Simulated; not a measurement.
Geometry (Å), basis cc-pVTZ:
```xyz
4

F     -0.31728    -1.92211     0.06730
As    -0.29154     0.02051     0.07327
F      1.44154    -0.10142    -0.36228
F     -0.05527     1.94832     0.02633
```

Output of a run of the program:

```
WARN dft: RAYON_NUM_THREADS=1 ignored (pool sized by the plan → 1); use --threads N
Functional definition: PBE
integrals: 0.14 GiB planned
862 factors; integrals over basis functions are off by at most 1.3e-3 eV
mean field: 0.41 GiB planned
mean field evaluation 1: about -68981.4897 eV, gradient 1.6e1 eV
mean field evaluation 2: about -68981.4896 eV, gradient 1.6e1 eV
mean field evaluation 4: about -68982.0497 eV, gradient 9.3e0 eV
mean field evaluation 8: about -68982.2847 eV, gradient 1.8e-1 eV
mean field evaluation 16: about -68982.2848 eV, gradient 1.8e-5 eV
mean field -68982.28480724 eV, -2535.0522087942 hartree, gradient 7.6e-6 eV, S^2 0.752848; 0 other end points of the search recorded, 0 dependent functions left out
17 core orbitals not correlated
reference -68917.26640996 eV, -2532.6628267651 hartree; 14, 13 occupied and 102, 103 virtual orbitals, 862 factors
Total energy: -68954.47445491 eV, -2534.0301971965 hartree
```

**Question.** Write an input that produces this run.

**Answer.** Several could match; the one computed here: 
Input:
```yaml
crystal:
  periodic: [false, false, false]
  atoms:
    - {symbol: F, position_ang: [-0.31727713, -1.92210696, 0.06729578]}
    - {symbol: As, position_ang: [-0.29154349, 0.02051173, 0.07326886]}
    - {symbol: F, position_ang: [1.44153628, -0.10142020, -0.36227777]}
    - {symbol: F, position_ang: [-0.05526635, 1.94831749, 0.02632949]}
basis:
  gaussian:
    orbitals: cc-pVTZ
hamiltonian:
  xc: pbe
total_charge: -1
magnetization: {spin_polarized: true, initial_magnetization: 1}
correlation: {method: rpa, electrons: outside_noble_gas}
```
